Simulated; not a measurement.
All-electron atom: Co3+ in [Ar] 3d6. Calculated with a radial shooting solver on a logarithmic mesh with Libxc functionals: non-relativistic Kohn-Sham, PBEsol, spin-polarised, spherical densities, point nucleus; open shells are filled with parallel spins first.

Local quantities along the radius. ELF = 1/(1 + alpha^2) is the electron localisation function; alpha = (tau - tau_W)/tau_unif compares the Pauli kinetic energy density with that of the uniform gas (summed over spins); r v_xc is r times the local exchange-correlation potential of spin up (hartree bohr).

r (bohr),ELF,alpha,r v_xc
0.003154,1.000,0.01618,-0.08925
0.003585,1.000,0.01670,-0.09826
0.004074,1.000,0.01730,-0.1083
0.004668,1.000,0.01806,-0.1203
0.005305,1.000,0.01892,-0.1329
0.006078,1.000,0.02002,-0.1477
0.006908,1.000,0.02127,-0.1631
0.007851,0.999,0.02279,-0.1801
0.008995,0.999,0.02478,-0.1999
0.01022,0.999,0.02712,-0.2201
0.01171,0.999,0.03026,-0.2434
0.01331,0.999,0.03404,-0.2669
0.01513,0.998,0.03892,-0.2917
0.01733,0.998,0.04579,-0.3194
0.0197,0.997,0.05451,-0.3463
0.02257,0.995,0.06733,-0.3753
0.02565,0.993,0.08438,-0.4024
0.02916,0.988,0.1089,-0.4285
0.0334,0.979,0.1477,-0.4543
0.03796,0.960,0.2034,-0.4758
0.04349,0.920,0.2955,-0.4947
0.04943,0.843,0.4309,-0.5082
0.05618,0.713,0.6349,-0.5176
0.06437,0.531,0.9401,-0.5238
0.07316,0.380,1.277,-0.5285
0.08382,0.293,1.554,-0.5378
0.09526,0.286,1.582,-0.5607
0.1083,0.349,1.367,-0.6056
0.124,0.482,1.036,-0.6707
0.141,0.628,0.7704,-0.7346
0.1602,0.739,0.5942,-0.7925
0.1836,0.804,0.4943,-0.8404
0.2086,0.819,0.4696,-0.8670
0.239,0.783,0.5267,-0.8720
0.2717,0.665,0.7090,-0.8548
0.3088,0.447,1.112,-0.8222
0.3538,0.241,1.775,-0.7868
0.4021,0.186,2.092,-0.7944
0.4606,0.272,1.634,-0.8875
0.5236,0.476,1.049,-0.9760
0.595,0.667,0.7074,-1.054
0.6817,0.766,0.5527,-1.119
0.7748,0.792,0.5126,-1.146
0.8877,0.774,0.5403,-1.137
1.009,0.717,0.6280,-1.095
1.147,0.614,0.7923,-1.025
1.314,0.456,1.093,-0.9241
1.493,0.290,1.564,-0.8109
1.711,0.149,2.391,-0.6793
1.944,0.069,3.676,-0.5612
2.21,0.029,5.819,-0.4709
2.532,0.010,9.922,-0.4132
2.877,0.003,17.57,-0.3676
3.297,0.001,35.89,-0.2947
3.747,0.000,80.16,-0.2104
4.258,0.000,208.1,-0.1339
4.879,0.000,691.4,-0.07392

On this mesh the ELF has minima near r = 0.095, 0.40 bohr, which separate the shells, and maxima near 0.21 (0.82), 0.77 (0.79).

Run time: the run behind this took 0.13 s of wall time on one thread (processor not recorded).
